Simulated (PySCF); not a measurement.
Br₃Ge, charge +1, singlet, geometry from GFN2-xTB (a state made from the parent by changing its charge). Base run: SVWN5/STO-3G (PySCF).

Geometry (Å):
```xyz
4

Br     2.1538    -0.7666     0.0349
Ge     0.0000     0.0000     0.0000
Br    -1.7410    -1.4821    -0.0030
Br    -0.4128     2.2486    -0.0318
```
Charge +1, spin multiplicity 1.
All else is at PySCF's defaults.

Each row names what was changed in the base input (with any setting that the change needs).

```tsv
change	E (Eh)	HOMO (eV)	HOMO-LUMO gap (eV)	core-seconds (rough)
base	-9676.33122	-10.36	2.74	1
functional = b3lyp; dispersion = d3bjm	-9690.91449	-11.72	4.70	2
functional = blyp	?	-10.08	2.78	2
functional = mn12l	-9681.06748	-9.45	2.37	3
functional = tpss	-9690.70060	-10.42	2.85	3
functional = pbe; dispersion = d3bj	-9689.27078	-10.31	2.78	2
functional = wb97x	?	?	?	7
functional = mn15	-9681.04969	-12.48	6.22	3
functional = wb97m_v	?	?	?	100
functional = b97-1	-9690.49008	-11.64	4.78	3
functional = blyp; dispersion = d3zero	-9690.49844	-10.08	2.78	2
functional = lc_wpbe	-9689.49311	-14.89	9.59	7
functional = m06	?	?	?	3
```

### Question
Fill in the missing entries.

### Answer

- functional = blyp, E (Eh): -9690.49355
- functional = wb97x, E (Eh): -9691.20430
- functional = wb97x, HOMO (eV): -14.49
- functional = wb97x, HOMO-LUMO gap (eV): 9.34
- functional = wb97m_v, E (Eh): -9691.33216
- functional = wb97m_v, HOMO (eV): -14.20
- functional = wb97m_v, HOMO-LUMO gap (eV): 9.14
- functional = m06, E (Eh): -9690.80190
- functional = m06, HOMO (eV): -11.88
- functional = m06, HOMO-LUMO gap (eV): 5.03

Absolute energies of different levels of theory aren't comparable as measures of quality.
